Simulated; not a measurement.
Reactions of `[OH][Hf]([F])([Cl])[SeH]`.

Computed with an electronic-structure code on PBE0-D4/def2-TZVP structures; ΔE is electronic, products minus reactants. CCSD(T)/CBS is the MP2 limit (def2-TZVPP, def2-QZVPP) plus CCSD(T) − MP2 in def2-TZVPP, frozen cores. This one scheme is used for every species. Double bonds are as drawn, so ΔE can hold a change between cis and trans. Functionals use def2-TZVPP. B3LYP here is the variant with VWN-RPA as its local correlation; programs differ in this. Elements past krypton have def2 core potentials. For Hf, In, Li, Se outer-core shells are correlated without core-valence functions, which leaves a few kJ/mol of doubt a bond. Scalar relativity is left out up to krypton. Each species was taken in one conformer, which may not be the lowest.

| reaction | CCSD(T)/CBS(def2) (kJ/mol) |
| --- | --- |
| `[OH][Hf]([F])([Cl])[SeH]` + NH₃ → `[NH2][Hf]([OH])([F])[Cl]` + H₂Se | 37 |
| `[OH][Hf]([F])([Cl])[SeH]` + `CO/C=C/O` → `CO/C=C\[SeH]` + `[OH][Hf]([OH])([F])[Cl]` | -77 |
| `[OH][Hf]([F])([Cl])[SeH]` + `[Li][N](C)C` → `C[N](C)[Hf]([F])([Cl])[SeH]` + `[Li][OH]` | -47 |
| `[OH][Hf]([F])([Cl])[SeH]` + boron trichloride → `[OH][Hf]([F])([Cl])[Cl]` + `ClB(Cl)[SeH]` | ? |
| `[OH][Hf]([F])([Cl])[SeH]` + `[OH][InH2]` → `[OH][Hf]([OH])([F])[Cl]` + `[SeH][InH2]` | -112 |

Question: Fill in the missing values. (An estimate is asked.)

Answer: Computed: `[OH][Hf]([F])([Cl])[SeH]` + boron trichloride → `[OH][Hf]([F])([Cl])[Cl]` + `ClB(Cl)[SeH]`: -49.5 kJ/mol.

Largest T1 diagnostic: 0.017, for `[OH][InH2]`.

Wall-clock times of runs on species here (3 to 14 atoms): PBE0-D4/def2-TZVPP single point (15 runs), 0.46 to 6 s each on 2 to 4 threads, plus one NVIDIA H100 GPU for one of the runs; PBE0-D4/def2-TZVP vibrational analysis (12 runs), 4.5 s to 2.6 min each on 2 to 4 threads, plus one NVIDIA H100 GPU for one of the runs. They ran on various AMD EPYC, Arm Neoverse and Intel Xeon processors (where recorded). Some hosts and some GPUs were shared, and the program was a development build.
